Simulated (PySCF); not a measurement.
Ligand exchange on a metal centre used in film growth or etching (Ti F-CH3). Gas-phase values, no solvent. One relaxed conformer stands for each flexible species; it need not be the lowest.

The LUMO from two functionals at the same geometries (BP86-D3(BJ)/def2-SVP), both in PySCF: PBE-D3(BJ)/def2-TZVP and B3LYP-D3(BJ)/def2-TZVP. B3LYP has the VWN-RPA correlation part, as in Gaussian. 

| species | PBE-D3(BJ)/def2-TZVP (eV) | B3LYP-D3(BJ)/def2-TZVP (eV) |
|---|---|---|
| 0 of 4 F replaced by CH3 ([Ti(F)4]) | -4.10 | -3.55 |
| 1 of 4 F replaced by CH3 ([Ti(F)3(CH3)]) | -3.62 | -2.87 |
| 3 of 4 F replaced by CH3 | -2.99 | -2.06 |
| 4 of 4 F replaced by CH3 ([Ti(CH3)4]) | -2.67 | -1.66 |

Over these rows, drawn at random from the members with no instability flagged (it was tested for open shells, ions and some series alone), PBE minus B3LYP-D3(BJ): mean -0.81 eV, from -1.00 eV to -0.55 eV.
